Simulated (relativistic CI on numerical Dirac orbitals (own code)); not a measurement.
# Judd-Ofelt analysis for Fm4+

Method of calculation: Dirac-Coulomb-Breit CI, orbitals from a KLI potential per configuration, a model potential for QED, valence Slater integrals scaled by 0.8 (own radial code, finite nucleus).

Configuration 5f10 alone, in intermediate coupling. Take Ω₂ = 1.17, Ω₄ = 3.1, Ω₆ = 0.84 (10⁻²⁰ cm²) and refractive index n = 1.6 as given. A_ED = 64π⁴e²ν³ n(n² + 2)²/[27h(2J + 1)] Σ Ω_λ |U^λ|², in Gaussian units with ν in cm⁻¹, and A_MD is n³ times the free-ion magnetic-dipole rate; a dash marks a rate that is forbidden or under 2 % of the level's free-ion decay.

Emitting level 5G_6 at 24295 cm⁻¹ (radiative decay alone: multiphonon quenching in a host is left out, and the level can lie too high or too low):

| To | ν (cm⁻¹) | U² squared | U⁴ squared | U⁶ squared | Free-ion A(M1) (s⁻¹) |
| --- | --- | --- | --- | --- | --- |
| 5I_8 | 24295 | 1.1204 | 0.5427 | 0.0038 | - |
| 3G_5 | 12594 | 0.3504 | 0.1191 | 0.0291 | 7.14 |
| 5I_7 | 11633 | 0.1944 | 0.5820 | 0.7315 | 35.6 |
| 3D_2 | 10246 | 0.0000 | 0.0683 | 0.0023 | - |
| 5I_6 | 9273 | 0.0054 | 0.0262 | 0.1161 | 6.07 |
| 3F_4 | 4785 | 0.0143 | 0.1232 | 0.0738 | - |
| 3H_4 | 3293 | 0.1064 | 0.0198 | 0.0003 | - |
| 3K_8 | 2697 | 0.0506 | 0.0152 | 0.0459 | - |
| 5I_5 | 2380 | 0.2959 | 0.0462 | 0.1379 | - |

Question: Give the rates, branching ratios and the radiative lifetime.

Answer: The rates are:

| To | λ (nm) | A_ED (s⁻¹) | A_MD (s⁻¹) | β (%) |
| --- | --- | --- | --- | --- |
| 5I_8 | 412 | 8840 | 0 | 85.7 |
| 3G_5 | 794 | 330 | 29.3 | 3.5 |
| 5I_7 | 860 | 857 | 146 | 9.7 |
| 3D_2 | 976 | 47.3 | 0 | 0.5 |
| 5I_6 | 1078 | 30.4 | 24.9 | 0.5 |
| 3F_4 | 2090 | 10.4 | 0 | 0.1 |
| 3H_4 | 3037 | 1.37 | 0 | 0.0 |
| 3K_8 | 3708 | 0.585 | 0 | 0.0 |
| 5I_5 | 4202 | 1.68 | 0 | 0.0 |

τ_rad = 9.69e-05 s. Computed level positions enter as ν³, so measured ones would change the rates. For the strongest line (412 nm) and an assumed effective width Δλ = 5.1 nm (300 cm⁻¹), the Füchtbauer-Ladenburg formula σ = λ⁴A/(8πcn²Δλ) gives a peak emission cross-section of 2.6 × 10⁻²⁰ cm². The line to 5I_8 has a large U² element and is therefore hypersensitive to the surroundings through Ω₂.

Time and hardware: the run behind this took 0.42 s on one thread (processor not recorded).
